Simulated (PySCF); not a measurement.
**NQR parameters of SMILES CC[O][AlH][Br], C₂H₆AlBrO**

Geometry (Å), atoms numbered from 1 in this order:
```xyz
11

C    -1.201    0.457   -1.013
C    -0.761   -0.396    0.158
O     0.313    0.190    0.841
Al    1.995    0.072    0.717
Br    2.794   -1.419   -0.774
H    -0.392    0.545   -1.756
H    -1.471    1.469   -0.675
H    -2.075    0.013   -1.515
H    -0.492   -1.408   -0.203
H    -1.595   -0.522    0.870
H     2.925    0.967    1.606
```

Calculated values (PySCF 2.14 with density-fitted X2C routines): field gradients with picture change, PBE0/pcJ-1 (dyall-v2z on Br, pcJ-1 with s functions decontracted on Al), spin–orbit X2C-1e with SNSO screening, no solvent, Gaussian nuclear model, structure from PBE0-D3(BJ)/def2-SVP.

Quadrupole moments (barn): 79Br 0.313, 27Al 0.1466, 17O -0.02558. With this set bromine couplings come out about 5 to 10 % above microwave values.

Problem. Give Vzz, the asymmetry η and eQq/h.

Solution. 
```
nucleus  atoms  Vzz (au)     η  eQq/h (MHz)
   79Br    Br5     3.069  0.28        225.7
   27Al    Al4     0.988  0.74         34.0
    17O     O3     1.559  0.04        -9.37
```

Problem. Where would the pure NQR of 79Br at Br5 lie?

Solution. I = 3/2: ν = ½|eQq/h|(1 + η²/3)^½ = 114 MHz, an estimate for the free molecule; solids mostly lie some per cent lower.

Problem. What do the heavy atoms' gradients become without picture change, and without relativity?

Solution. 
| atoms | with picture change | without | non-relativistic |
| --- | --- | --- | --- |
| Br5 | 3.069 | 3.169 | 2.841 |

Vzz in au. Without picture change the untransformed operator acts on decoupled orbitals, whose amplitude near the nucleus is too large.

Cost: of two timed runs behind this (inputs of 11 atoms), the shorter needed 51 s of wall time and the longer 3.1 min, on one thread of Arm Neoverse V1. The hosts were shared, so the times are rough.
